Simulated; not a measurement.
The numbers below are computed, except where a source is named.
Species: Sb2+. Configuration: [Kr] 4d9.5 5s2 5p1 5d0.5 (fractional occupations, a model configuration).

Level of theory: scalar-relativistic Kohn-Sham, PBE, spin-polarised, spherical densities, finite nucleus; open shells are filled with parallel spins first (spin-orbit coupling, left out, can overturn this in heavy ions); Fermi nuclear charge, rms radius 4.6802 fm (a radial shooting solver on a logarithmic mesh with Libxc functionals).

Energy parts (hartree):
| part | energy |
|---|---|
| total | -6479.58375 |
| kinetic | 6776.70365 |
| electron-nucleus | -15628.97807 |
| Hartree | 2542.00780 |
| exchange-correlation | -169.31714 |

Orbitals (lengths in bohr, moments of r in powers of bohr; r(max) is where P^2 peaks):
| orbital | occ. | eigenvalue (hartree) | <r^2> | r(max) |
|---|---|---|---|---|
| 1s up | 1 | -1114.547 | 0.001094 | 0.01835 |
| 1s down | 1 | -1114.546 | 0.001094 | 0.01835 |
| 2s up | 1 | -170.3758 | 0.01773 | 0.1037 |
| 2s down | 1 | -170.3696 | 0.01773 | 0.1037 |
| 2p up | 3 | -153.0523 | 0.01401 | 0.08305 |
| 2p down | 3 | -153.0470 | 0.01401 | 0.08305 |
| 3s up | 1 | -34.12453 | 0.1249 | 0.2999 |
| 3s down | 1 | -34.12082 | 0.1249 | 0.2999 |
| 3p up | 3 | -28.47717 | 0.1254 | 0.2934 |
| 3p down | 3 | -28.47291 | 0.1253 | 0.2934 |
| 3d up | 5 | -19.86036 | 0.1106 | 0.2443 |
| 3d down | 5 | -19.85435 | 0.1106 | 0.2443 |
| 4s up | 1 | -6.35212 | 0.7034 | 0.7221 |
| 4s down | 1 | -6.33129 | 0.7032 | 0.7220 |
| 4p up | 3 | -4.61750 | 0.8214 | 0.7613 |
| 4p down | 3 | -4.59645 | 0.8208 | 0.7612 |
| 4d up | 5 | -2.08935 | 1.204 | 0.8425 |
| 4d down | 4.5 | -2.06657 | 1.197 | 0.8423 |
| 5s up | 1 | -1.18634 | 4.682 | 1.817 |
| 5s down | 1 | -1.14108 | 4.648 | 1.804 |
| 5p up | 1 | -0.82657 | 6.552 | 2.117 |
| 5p down | 0 | -0.77804 | 6.572 | 2.103 |
| 5d up | 0.5 | -0.40233 | 14.61 | 3.058 |
| 5d down | 0 | -0.35717 | 14.85 | 3.117 |

The highest occupied level is 5d up at -10.948 eV. The configuration is held as typed, so some empty levels lie below it. Spin moment in Bohr magnetons: 2. The spin density at the nucleus is -1.826 e/bohr^3 (1s -0.157, 2s -0.331, 3s 0.114, 4s -0.108, 5s -1.345). Summed over all electrons, <r^2> = 43.16 bohr^2, which gives a Langevin (diamagnetic) susceptibility term of -34.2 x 10^-6 cm^3/mol. The density falls to 0.001 e/bohr^3 at r = 4.14 bohr. The electron density at the nucleus is 2.152e+05 e/bohr^3 (large components only).

Time and hardware: the run behind this took 0.23 s of wall time on one thread (processor not recorded).
